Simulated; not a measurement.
Reactions of BrFHInS, SMILES `[F][In]([SH])[Br]`.

Gas-phase electronic energies from the program, PBE0-D4/def2-TZVP geometries. CCSD(T)/CBS is the MP2 limit (def2-TZVPP, def2-QZVPP) plus CCSD(T) − MP2 in def2-TZVPP, frozen cores. This one scheme is used for every species. Functionals use def2-TZVPP. Elements past krypton have def2 core potentials. For Br, In, Sb, Sn outer-core shells are correlated without core-valence functions, which leaves a few kJ/mol of doubt a bond. Scalar relativity is left out up to krypton. One conformer a species, not always the lowest.

```csv
reaction,HF/CBS(def2) (kJ/mol),PBE-D4 (kJ/mol),r2SCAN-D4 (kJ/mol),ωB97M-V (kJ/mol),CCSD(T)/CBS(def2) (kJ/mol)
`[F][In]([SH])[Br]` + `[SH][Al]([SH])[Cl]` → `[SH][In]([SH])[Br]` + `[F][Al]([SH])[Cl]`,-110,-94,-100,-102,-106
`[F][In]([SH])[Br]` + `F[Si]1(F)BC1` → `[F][In]([F])[SH]` + `F[Si]1(Br)BC1`,146,109,120,125,124
`[F][In]([SH])[Br]` + `CC[Si]O` → `C[CH2][In]([F])[SH]` + `O[Si]Br`,0,-27,-21,-20,-20
`[F][In]([SH])[Br]` + `[OH][SbH2]` → `[F][InH][SH]` + `[OH][SbH][Br]`,32,9,14,17,20
`[F][In]([SH])[Br]` + `C[O][SnH3]` → `C[O][In]([F])[SH]` + `[Br][SnH3]`,24,16,18,19,17
`[F][In]([SH])[Br]` + `N[SiH](N)O[SiH3]` → `[SiH3][O][In]([SH])[Br]` + `N[SiH](N)F`,-17,-12,-15,-16,-23
`[F][In]([SH])[Br]` + H₂S → `[F][In]([SH])[SH]` + HBr,55,34,38,40,40
`[F][In]([SH])[Br]` + `C[N](C)[Sn][Cl]` → `C[N](C)[In]([F])[SH]` + `[Cl][Sn][Br]`,28,32,35,31,31
`[F][In]([SH])[Br]` + `[NH2][In]([Br])[Br]` → `[F][In]([Br])[Br]` + `[NH2][In]([SH])[Br]`,7,7,7,7,7
`[F][In]([SH])[Br]` + `[NH2][Al]([F])[Br]` → `[SH][In]([Br])[Br]` + `[NH2][Al]([F])[F]`,-107,-90,-95,-97,-101
```

Largest T1 diagnostic: 0.017, for `C[N](C)[Sn][Cl]`.

Wall times of runs on species here (2 to 13 atoms): PBE-D4/def2-TZVPP single point (31 runs), 0.2 to 8.5 s each on 2 to 4 threads, plus one NVIDIA H100 GPU for 2 of the runs; PBE0-D4/def2-TZVP vibrational analysis (27 runs), 2.9 s to 7.3 min each on 2 to 4 threads. They ran on various AMD EPYC, Arm Neoverse and Intel Xeon processors (where recorded). Some hosts and some GPUs were shared, and the program was a development build.
